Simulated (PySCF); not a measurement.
Isomers of C7H13FSi2, one GFN2-xTB conformer each. Single-point energies are computed at PBE0/pcSseg-1 (PySCF, gas phase, no added dispersion term), electronic only.

| SMILES | GFN2-xTB relative energy (kJ/mol) |
| --- | --- |
| F[SiH2]C#C[C@H]([SiH3])C1CCC1 | 0.0 |
| C#CCC[Si]1(CF)C[SiH2]C1 | 328.9 |

Conformers: `[F:1][SiH2:2][C:3]#[C:4][C@H:5]([SiH3:6])[CH:7]1[CH2:8][CH2:9][CH2:10]1` with C4–C5–C7–C8 -170°, C5–C7–C8–C9 130°, C7–C8–C9–C10 -10°, C8–C9–C10–C7 10°, C5–C7–C10–C9 -130°; `[CH:1]#[C:2][CH2:3][CH2:4][Si:5]1([CH2:6][F:7])[CH2:8][SiH2:9][CH2:10]1` with C2–C3–C4–Si5 57°, C3–C4–Si5–C6 37°, C4–Si5–C6–F7 47°.

**Question.** What does PBE0/pcSseg-1 give for the same structures?

**Answer.** 
| SMILES | PBE0/pcSseg-1 E (Eh) | PBE0/pcSseg-1 (kJ/mol) | GFN2-xTB (kJ/mol) | point group |
| --- | --- | --- | --- | --- |
| F[SiH2]C#C[C@H]([SiH3])C1CCC1 | -952.62961 | 0.0 | 0.0 | C1 |
| C#CCC[Si]1(CF)C[SiH2]C1 | -952.59557 | 89.4 | 328.9 | C1 |

Both levels put the same isomer lowest. As drawn, the lower has an Si–F bond, which the higher lacks.

**Question.** Which frontier levels, dipoles and rotational constants go with these structures?

**Answer.** 
```tsv
SMILES	HOMO (eV, PBE0/pcSseg-1)	LUMO (eV)	dipole (D)	A, B, C (MHz)
F[SiH2]C#C[C@H]([SiH3])C1CCC1	-7.51	-0.51	2.76	1358, 432.0, 351.7
C#CCC[Si]1(CF)C[SiH2]C1	-7.50	0.24	1.05	1261, 678.6, 551.0
```

Timing: of two timed runs behind this (PBE0/pcSseg-1 NMR shielding; inputs of 23 atoms), the shorter needed 66 s of wall time and the longer 2.3 min, on one thread of Arm Neoverse N1 or Arm Neoverse V2. The hosts were shared with other jobs, which can slow a run.
